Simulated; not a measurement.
Input:

```yaml
crystal:
  periodic: [false, false, false]
  atoms:
    - { symbol: Ge, position_ang: [-0.004914, 1.0e-06, 0.05366] }
    - { symbol: Cl, position_ang: [-0.0145, 2.0e-06, 2.313904] }
    - { symbol: Cl, position_ang: [2.013791, 0.0, -0.6475] }
    - { symbol: Cl, position_ang: [-1.005173, 1.743439, -0.673038] }
    - { symbol: Cl, position_ang: [-1.005173, -1.743439, -0.673035] }
    - { symbol: H, position_ang: [0.018269, -2.0e-06, 4.01811] }
magnetization:
  spin_polarized: true
  initial_magnetization: 1
basis:
  gaussian: { orbitals: def2-SVP }
hamiltonian:
  xc: pbe0
  dispersion: d4
md:
  timestep: 0.5
  n_steps: 200
  ensemble: nve
  temperature: 300.0
  initial_velocities: maxwell_boltzmann
  seed: 9623
```

Launched with:

```bash
$ dft run input.yaml --threads 4 --pin off --max-ram 5120MiB --backend cpu --events-out ev --progress --plain --runs-dir out
```

Hardware: 4 threads of Intel(R) Xeon(R) Platinum 8223CL CPU @ 3.00GHz (Skylake/Cascade Lake) (shared host).

Problem. Roughly how long does this run take, and how much memory?

Solution. 7.6 min, with a peak of 0.46 GiB, for 201 ionic steps.
